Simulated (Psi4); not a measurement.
C$_{4}$H$_{15}$NSi$_{3}$, charge +2, singlet, geometry from GFN2-xTB of the parent state (a state made from the parent by changing its charge); MP2/6-31G in Psi4.

Here is a job for Psi4.
```
memory 2 GB

molecule mol {
2 1
N     2.558663   -1.104039   -0.052295
Si    1.151756   -0.777232   -0.993753
C     0.095763    0.481230   -0.021991
Si    0.974781    2.175051    0.009332
C    -0.180609    0.011733    1.411859
C    -1.111221   -1.203347    1.385201
Si   -2.351513   -0.791740    0.001935
C    -1.282461    0.618056   -0.700577
H     2.444040   -1.411896    0.899512
H     3.300147   -1.628535   -0.485488
H     0.351848   -1.964501   -1.353139
H     1.661500   -0.189388   -2.235620
H     0.121076    3.121370    0.743185
H     2.269693    2.095435    0.684415
H     1.145778    2.674124   -1.356598
H     0.749592   -0.204607    1.943438
H    -0.683938    0.815480    1.960745
H    -1.564077   -1.365176    2.362677
H    -0.543299   -2.103112    1.146243
H    -3.641466   -0.321422    0.521946
H    -2.573883   -1.903877   -0.926774
H    -1.737674    1.579456   -0.444513
H    -1.189139    0.603786   -1.786109
}

set {
  basis 6-31g
  reference rhf
}

energy('mp2')
print_variables()
```

Question: Predict the main parts of the log of this Psi4 run.

Answer: 
```
    SCF Algorithm Type (re)set to DF.

   => Loading Basis Set <=

    Name: 6-31G
    Role: ORBITAL
    Keyword: BASIS

         ---------------------------------------------------------
                                   SCF
               by Justin Turney, Rob Parrish, Andy Simmonett
                          and Daniel G. A. Smith
                              RHF Reference
         ---------------------------------------------------------

  ==> Geometry <==

    Molecular point group: c1
    Full point group: C1

    Geometry (in Angstrom), charge = 2, multiplicity = 1:

       Center              X                  Y                   Z               Mass
    ------------   -----------------  -----------------  -----------------  -----------------
         N            2.559260731419    -1.105180881549    -0.042122417464    14.003074004430
         SI           1.152353731419    -0.778373881549    -0.983580417464    27.976926534650
         C            0.096360731419     0.480088118451    -0.011818417464    12.000000000000
         SI           0.975378731419     2.173909118451     0.019504582536    27.976926534650
         C           -0.180011268581     0.010591118451     1.422031582536    12.000000000000
         C           -1.110623268581    -1.204488881549     1.395373582536    12.000000000000
         SI          -2.350915268581    -0.792881881549     0.012107582536    27.976926534650
         C           -1.281863268581     0.616914118451    -0.690404417464    12.000000000000
         H            2.444637731419    -1.413037881549     0.909684582536     1.007825032230
         H            3.300744731419    -1.629676881549    -0.475315417464     1.007825032230
         H            0.352445731419    -1.965642881549    -1.342966417464     1.007825032230
         H            1.662097731419    -0.190529881549    -2.225447417464     1.007825032230
         H            0.121673731419     3.120228118451     0.753357582536     1.007825032230
         H            2.270290731419     2.094293118451     0.694587582536     1.007825032230
         H            1.146375731419     2.672982118451    -1.346425417464     1.007825032230
         H            0.750189731419    -0.205748881549     1.953610582536     1.007825032230
         H           -0.683340268581     0.814338118451     1.970917582536     1.007825032230
         H           -1.563479268581    -1.366317881549     2.372849582536     1.007825032230
         H           -0.542701268581    -2.104253881549     1.156415582536     1.007825032230
         H           -3.640868268581    -0.322563881549     0.532118582536     1.007825032230
         H           -2.573285268581    -1.905018881549    -0.916601417464     1.007825032230
         H           -1.737076268581     1.578314118451    -0.434340417464     1.007825032230
         H           -1.188541268581     0.602644118451    -1.775936417464     1.007825032230

  Running in c1 symmetry.

  Rotational constants: A =      0.05018  B =      0.03187  C =      0.02552 [cm^-1]
  Rotational constants: A =   1504.33915  B =    955.30144  C =    765.19204 [MHz]
  Nuclear repulsion =  658.003569382254796

  Charge       = 2
  Multiplicity = 1
  Electrons    = 86
  Nalpha       = 43
  Nbeta        = 43

  ==> Algorithm <==

  SCF Algorithm Type is DF.
  DIIS enabled.
  MOM disabled.
  Fractional occupation disabled.
  Guess Type is SAD.
  Energy threshold   = 1.00e-08
  Density threshold  = 1.00e-08
  Integral threshold = 1.00e-12

  ==> Primary Basis <==

  Basis Set: 6-31G
    Blend: 6-31G
    Number of shells: 76
    Number of basis functions: 114
    Number of Cartesian functions: 114
    Spherical Harmonics?: false
    Max angular momentum: 1

   => Loading Basis Set <=

    Name: (6-31G AUX)
    Role: JKFIT
    Keyword: DF_BASIS_SCF

  ==> Integral Setup <==

  SCF_SUBTYPE=INCORE selected. In-core MEM_DF algorithm will be used.
  Using in-core AOs.

  ==> MemDFJK: Density-Fitted J/K Matrices <==

[...]
  Energy and wave function converged.

  ==> Post-Iterations <==

    Orbital Energies [Eh]
    ---------------------

    Doubly Occupied:

[...]
      43A     -0.705636

    Virtual:

[...]
    Final Occupation by Irrep:
              A
    DOCC [    43 ]
    NA   [    43 ]
    NB   [    43 ]

  @DF-RHF Final Energy: -1080.30723460749232

   => Energetics <=

    Nuclear Repulsion Energy =            658.0035693822547955
    One-Electron Energy =               -2769.6655497473102514
    Two-Electron Energy =                1031.3547457575632507
    Total Energy =                      -1080.3072346074923189

Computation Completed

Properties will be evaluated at   0.000000,   0.000000,   0.000000 [a0]

Properties computed using the SCF density matrix

 Multipole Moments:

 ------------------------------------------------------------------------------------
     Multipole            Electronic (a.u.)      Nuclear  (a.u.)        Total (a.u.)
 ------------------------------------------------------------------------------------

 L = 1.  Multiply by 2.5417464519 to convert [e a0] to [Debye]
 Dipole X            :         -0.2057678            0.0994135           -0.1063542
 Dipole Y            :          0.3189405           -0.1898864            0.1290540
 Dipole Z            :         -1.6765581            1.6916644            0.0151063
 Magnitude           :                                                    0.1679118

 ------------------------------------------------------------------------------------

  //>>>>>>>>>>>>>>>>>>>>>>>>>>>>>>>>>>>//
  //               DFMP2               //
  //<<<<<<<<<<<<<<<<<<<<<<<<<<<<<<<<<<<//

   => Loading Basis Set <=

    Name: (6-31G AUX)
    Role: RIFIT
    Keyword: DF_BASIS_MP2

	 --------------------------------------------------------
	                          DF-MP2
	      2nd-Order Density-Fitted Moller-Plesset Theory

	        Rob Parrish, Justin Turney, Andy Simmonett,
	           Ed Hohenstein, and C. David Sherrill
	 --------------------------------------------------------

   => Auxiliary Basis Set <=

  Basis Set: (6-31G AUX)
    Blend: CC-PVDZ-RI
    Number of shells: 252
    Number of basis functions: 718
    Number of Cartesian functions: 825
    Spherical Harmonics?: true
    Max angular momentum: 3

	 --------------------------------------------------------
	                 NBF =   114, NAUX =   718
	 --------------------------------------------------------
	   CLASS    FOCC     OCC    AOCC    AVIR     VIR    FVIR
	   PAIRS       0      43      43      71      71       0
	 --------------------------------------------------------

	-----------------------------------------------------------
	 ==================> DF-MP2 Energies <====================
	-----------------------------------------------------------
	 Reference Energy          =   -1080.3072346074923189 [Eh]
	 Singles Energy            =      -0.0000000000000000 [Eh]
	 Same-Spin Energy          =      -0.1567817418873819 [Eh]
	 Opposite-Spin Energy      =      -0.5435141471855566 [Eh]
	 Correlation Energy        =      -0.7002958890729385 [Eh]
	 Total Energy              =   -1081.0075304965653231 [Eh]
	-----------------------------------------------------------
	 ================> DF-SCS-MP2 Energies <==================
	-----------------------------------------------------------
	 SCS Same-Spin Scale       =       0.3333333333333333 [-]
	 SCS Opposite-Spin Scale   =       1.2000000000000000 [-]
	 SCS Same-Spin Energy      =      -0.0522605806291273 [Eh]
	 SCS Opposite-Spin Energy  =      -0.6522169766226679 [Eh]
	 SCS Correlation Energy    =      -0.7044775572517952 [Eh]
	 SCS Total Energy          =   -1081.0117121647440399 [Eh]
	-----------------------------------------------------------

  Variable Map:
  ----------------------------------------------------------------------------
[...]
  Array Variable Map:
  ----------------------------------------------------------------------------
[...]
[...]
```
